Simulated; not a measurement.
Ionisation ladder of strontium, from Sr I to Sr XI. Each ion is in the ground configuration listed by NIST, and IE = E(next ion) - E(this ion). Method: Dirac Kohn-Sham, BLYP, spin-unpolarised, spherical densities, finite nucleus; open shells fill j = l - 1/2 first; Fermi nuclear charge, rms radius 4.224 fm; computed with a radial shooting solver on a logarithmic mesh with Libxc functionals.

species,configuration,E (hartree),"IE, Delta-SCF (eV)",<r> HOMO (bohr),"IE, NIST (eV)",kind,error (eV)
Sr I,[Kr] 5s2,-3180.24908,5.808,4.31,5.695,exp.,+0.114
Sr II,[Kr] 5s1,-3180.03562,11.125,3.87,11.030,exp.,+0.095
Sr III,[Kr],-3179.62679,42.658,1.56,42.884,exp.,-0.225
Sr IV,[Ar] 3d10 4s2 4p5,-3178.05912,56.659,1.50,56.280,semi-emp.,+0.379
Sr V,[Ar] 3d10 4s2 4p4,-3175.97695,71.420,1.45,71,semi-emp.,+0.720
Sr VI,[Ar] 3d10 4s2 4p3,-3173.35231,86.858,1.41,88,theory,-1.142
Sr VII,[Ar] 3d10 4s2 4p2,-3170.16035,104.66,1.35,104,theory,+0.7
Sr VIII,[Ar] 3d10 4s2 4p1,-3166.31434,121.47,1.31,121.2,semi-emp.,+0.3
Sr IX,[Ar] 3d10 4s2,-3161.85038,160.08,1.20,158.3,semi-emp.,+1.8
Sr X,[Ar] 3d10 4s1,-3155.96743,178.94,1.18,177.3,exp.,+1.6
Sr XI,[Ar] 3d10,-3149.39161,323.54,0.487,324.1,exp.,-0.5

Reference values: NIST Atomic Spectra Database (exp. = measured, semi-emp. = semi-empirical, theory = theoretical value adopted there). Errors are taken from the NIST values before rounding. The ionisation energy per charge of the ion left behind rises most, in proportion, at Sr III ([Kr]), from 5.562 to 14.219 eV. Against the entries that are not theoretical the mean signed error is +0.7 % and the largest +2.0 %. Spin polarisation and multiplet splitting are left out, so open shells lie too high by an amount that depends on their filling.

Beside tabulated values, note that spin-unpolarised runs miss the spin-polarisation part of the exchange energy of open shells.

Timing: 12 timed runs behind this took 0.07 to 3 s of wall time each (median 0.09 s), on one thread (processor not recorded).
